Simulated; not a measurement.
Results of a calculation; reference values are marked as such.
All-electron atom: the rutherfordium ion Rf35+ in [Kr] 4d10 4f14 5s2 5p(1/2: 2, 3/2: 3) 5d(3/2: 2, 5/2: 0) (not the ground configuration). Code: a radial shooting solver on a logarithmic mesh with Libxc functionals. Model: Dirac Kohn-Sham, relativistic LDA (MacDonald-Vosko exchange, VWN5 correlation), spin-unpolarised, spherical densities, finite nucleus; Fermi nuclear charge, rms radius 5.95 fm (estimated from 0.836 A^(1/3) + 0.57 fm).

Spin-orbit splittings of the eigenvalues, e(l+1/2) - e(l-1/2), with zeta = 2 splitting/(2l+1) and mean radii in bohr:

shell  occ.  splitting (eV)  zeta (eV)  <r> j=l-1/2  <r> j=l+1/2
2p        6            7062       4708      0.03686      0.04879
3p        6            1686       1124       0.1134       0.1346
3d       10           316.2      126.5       0.1151       0.1211
4p        6           475.4      316.9       0.2565       0.2952
4d       10           83.94      33.58       0.2865       0.2971
4f       14           24.53      7.007       0.2755       0.2804
5p        5           154.1      102.7       0.5049       0.5633
5d        2           27.17      10.87       0.5786       0.5935

Run time: the calculation behind this took 0.31 s (wall time) on one thread (processor not recorded).
